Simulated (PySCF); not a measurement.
Compound: Rh(SnCl3)(CO)4, C4Cl3O4RhSn (singlet state).
Structure used (PBE0-D3(BJ)/def2-SVP), in Å, numbered top down from 1:
```
atom  x, y, z in Å
Rh1    0.0515    0.0002   -0.7608
Sn2   -0.2138   -0.0408    1.8466
Cl3    0.7935   -1.8992    2.8816
Cl4    0.7962    1.8077    2.8989
Cl5   -2.4225   -0.0443    2.6555
C6    -1.3643   -0.0358   -2.0980
O7    -2.2050   -0.0514   -2.8619
C8     1.9749    0.1005   -1.1984
O9     3.0840    0.1630   -1.4284
C10   -0.1650    1.8894   -0.4915
O11   -0.2933    3.0112   -0.3800
C12    0.0096   -1.9104   -0.5570
O13   -0.0151   -3.0423   -0.4845
```

The calculation used TDDFT B3LYP/def2-SVPD, vertical, gas phase, core orbitals frozen in the response, def2 core potentials past Kr in PySCF. Spin–orbit coupling is left out.

Frontier orbitals with the atoms that hold most of them (Löwdin shares over 4%, at most four atoms; ? is withheld):

```tsv
orbital	ε (eV)	atoms
HOMO-3	-8.73	Cl3 42%, Cl4 40%, Cl5 14%
HOMO-2	-8.59	Cl5 35%, Cl4 33%, Cl3 32%
HOMO-1	-8.36	?
HOMO	-7.54	?
LUMO	?	Rh1 19%, Sn2 18%, Cl5 12%, Cl3 12%
LUMO+1	-2.51	C10 25%, C12 25%, O11 17%, O13 16%
LUMO+2	-2.29	C6 28%, O7 20%, C8 19%, O9 13%
```

Question: Give the leading atoms of the HOMO.

Answer: Rh1 (bonded to 4 C and Sn) 28%; Cl5 (bonded to Sn) 12%; Sn2 (bonded to 3 Cl and Rh) 10%; Cl4 (bonded to Sn) 8%. By element: rhodium 28%, chlorine 20% or more, tin 10%.

Question: Give the leading atoms of the HOMO-1.

Answer: Rh1 (bonded to 4 C and Sn) 52%; Cl4 (bonded to Sn) 8%; C8 (bonded to O and Rh) 6%; Cl3 (bonded to Sn) 6%. By element: rhodium 52%, chlorine 15% or more, carbon 6% or more.

Question: What is the LUMO energy, and the HOMO–LUMO gap?

Answer: ε(LUMO) = -3.29 eV; the gap is 4.25 eV (0.1561 hartree).

Question: How does S1 compare with the orbital gap of 4.25 eV?

Answer: S1 is at 3.63 eV (f = 0.160), 0.62 eV below the gap, made of HOMO→LUMO (83%), HOMO-1→LUMO (12%). 

Question: Give energy, strength and leading configuration of S1 and S6, and follow the Löwdin shares of the leading atoms from the occupied to the empty orbital.

Answer: 
- S1 (3.63 eV, f 0.160), HOMO→LUMO (83%): Rh1 28% → 19%, Cl5 12% → 12%, Sn2 10% → 18%; the Löwdin share of rhodium is 28% in HOMO and 19% in LUMO
- S6 (4.39 eV, f 0.0000), HOMO-2→LUMO (99%): Cl5 35% → 12%, Cl4 33% → at most 12%, Rh1 at most 1% → 19%, Sn2 at most 1% → 18%; the Löwdin share of rhodium is at most 1% in HOMO-2 and 19% in LUMO

Orbitals of the list HOMO-3 to LUMO+2 that lie within 0.01 eV of each other are written together with a slash and their weights summed (≥ marks a lower bound); for degenerate orbitals outside that list single weights are arbitrary.

Run time: the TDDFT B3LYP/def2-SVPD run behind this (13 atoms in its input) took 13 min of wall time on one thread of Arm Neoverse V1, with a peak memory of 1.7 GiB. The host was shared, so the time is rough.
